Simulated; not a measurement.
Consider the hydrogenolysis of a C–C bond: `C[CH2][In]([OH])[OH]` + H₂ → `[CH3][In]([OH])[OH]` + CH₄.

Gas-phase electronic energies from the program, PBE0-D4/def2-TZVP geometries. CCSD(T)/CBS adds triple-zeta CCSD(T) − MP2 to the extrapolated MP2 energy (def2 sets, frozen cores). This one scheme is used for every species. def2 core potentials past Kr. For In outer-core shells are correlated without core-valence functions, which leaves a few kJ/mol of doubt a bond. One conformer a species, not always the lowest.

```
               species  CCSD(T)/CBS(def2) energy (Eh)
`C[CH2][In]([OH])[OH]`                     -420.52086
                    H₂                       -1.17544
 `[CH3][In]([OH])[OH]`                     -381.26556
                   CH₄                      -40.46206
```

Work out ΔE.

ΔE = (-381.26556) + (-40.46206) − (-420.52086) − (-1.17544) = -0.03132 Eh = -0.85 eV.

Largest T1 diagnostic among the species: 0.016.

Leaving LDA and LC-ωPBE aside and taking each functional with its dispersion term where it has one, the values, not all of them listed here, spread over 0.18 eV, from B97M-V to revPBE-D4. LDA lies +0.05 eV from PBE without D4. From BLYP to BHLYP (50 % exact exchange), in def2-TZVPP and without D4, ΔE moves by −0.06 eV.

Wall-clock times of runs on species here (2 to 12 atoms): revPBE-D4/def2-TZVPP single point (4 runs), 0.1 to 2.6 s each; CCSD(T)/def2-TZVPP single point (4 runs), 0.1 s to 7.2 min each. They ran on 2 to 4 threads of Arm Neoverse V1 (where recorded). Some hosts were shared with other jobs. The program was a development build.
